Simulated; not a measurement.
A set of 12 reactions (ligand exchange), with CCSD(T)/CBS values in kJ/mol:

```json
{"reaction": "`Cl[SiH2][SiH](Cl)Cl` + HI → `Cl[SiH](Cl)I` + `[SiH3]Cl`", "ΔE": "-87.1"}
{"reaction": "`CC[SiH]([SiH3])Cl` + `C=N` → `C=N[SiH]([SiH3])Cl` + `CC`", "ΔE": "-50.7"}
{"reaction": "`O=C([SiH3])OCO` + `BNC=C` → `BN([SiH3])C=C` + `O=COCO`", "ΔE": "-47.7"}
{"reaction": "`[O]=[V]([OH])([OH])[OH]` + NH₃ → `[NH2][V](=[O])([OH])[OH]` + H₂O", "ΔE": "59.3"}
{"reaction": "`O=CO[SiH2]CO` + HBr → `OC[SiH2]Br` + `O=CO`", "ΔE": "-14.7"}
{"reaction": "`BrC[SiH]1C=N1` + H–F → `F[SiH]1C=N1` + `CBr`", "ΔE": "-131.2"}
{"reaction": "`[CH3][SnH]([OH])[Br]` + HCl → `[OH][SnH]([Cl])[Br]` + CH₄", "ΔE": "-98.7"}
{"reaction": "`O[BH][GeH3]` + `[SiH3]N[SiH3]` → `OBN([SiH3])[SiH3]` + GeH₄", "ΔE": "-125.1"}
{"reaction": "`[CH3][Sn][SH]` + H–F → `[F][Sn][SH]` + CH₄", "ΔE": "-131.2"}
{"reaction": "`B[SiH](C)BF` + `[OH][InH2]` → `FB[O][InH2]` + `B[SiH2]C`", "ΔE": "-198.6"}
{"reaction": "`C[B](C)[AlH2]` + `CC(N)=S` → `CC(=S)[NH][AlH2]` + `CBC`", "ΔE": "-133.7"}
{"reaction": "`C[S][Al]([F])[F]` + HCl → `C[S][Al]([F])[Cl]` + H–F", "ΔE": "18.3"}
```

Isolated molecules relaxed with PBE0-D4/def2-TZVP; ΔE leaves out vibrations. CBS: MP2 limit from def2 TZ/QZ plus the TZ coupled-cluster correction, frozen cores. This one scheme is used for every species. Functionals use def2-TZVPP. Elements past krypton have def2 core potentials. For Br, Ge, I, In, Sn, V outer-core shells are correlated without core-valence functions, which leaves a few kJ/mol of doubt a bond. Scalar relativity is left out up to krypton. Each species was taken in one conformer, which may not be the lowest.

Task: Give the mean, mean absolute and largest difference (level minus CCSD(T)/CBS, kJ/mol) for: PBE-D4, r2SCAN-D4, PBE0-D4, ωB97X-V, B2PLYP, HF/def2-TZVPP, MP2/def2-TZVPP, SCS-MP2/def2-TZVPP, CCSD/def2-TZVPP, CCSD(T)/def2-TZVPP, HF/def2-QZVPP, MP2/def2-QZVPP, SCS-MP2/def2-QZVPP, HF/CBS(def2). (Estimate.)

Result: The calculation gave: 
```tsv
level	mean	mean absolute	largest
PBE-D4	4.9	9.7	21.9
r2SCAN-D4	-1.2	6.7	-16.8
PBE0-D4	2.5	6.1	14.3
ωB97X-V	-0.2	4.8	-14.0
B2PLYP	-2.1	5.4	-14.3
HF/def2-TZVPP	-7.9	11.4	-36.2
MP2/def2-TZVPP	-2.8	4.6	-9.8
SCS-MP2/def2-TZVPP	-2.7	4.5	-8.7
CCSD/def2-TZVPP	1.0	3.8	-7.3
CCSD(T)/def2-TZVPP	1.6	3.3	7.2
HF/def2-QZVPP	-8.5	12.6	-38.1
MP2/def2-QZVPP	-3.9	4.5	-12.1
SCS-MP2/def2-QZVPP	-3.8	4.8	-8.2
HF/CBS(def2)	-8.6	12.7	-38.3
```

The largest T1 diagnostic in the set is 0.033, for `[NH2][V](=[O])([OH])[OH]` (customary mark 0.02).

CCSD(T)/CBS is a level of theory with its own doubt, and the functionals carry their triple-zeta basis error, so these figures describe this set and don't rank the functionals.

Wall times of runs on species here (2 to 14 atoms): PBE-D4/def2-TZVPP single point (44 runs), 0.2 to 6 s each on 2 to 4 threads, plus one NVIDIA H100 GPU for 2 of the runs; wB97X-V/def2-TZVPP single point (44 runs), 0.4 to 28 s each on 2 to 4 threads, plus one NVIDIA H100 GPU for 2 of the runs; PBE0-D4/def2-TZVP relaxation (44 runs), 0.65 s to 4.9 min each on 2 to 4 threads, plus one NVIDIA H100 GPU for 2 of the runs; PBE0-D4/def2-TZVP vibrational analysis (37 runs), 0.8 s to 4.4 min each on 2 to 4 threads, plus one NVIDIA H100 GPU for one of the runs. They ran on various AMD EPYC, Arm Neoverse and Intel Xeon processors (where recorded). Some hosts and some GPUs were shared with other jobs. The program was a development build.
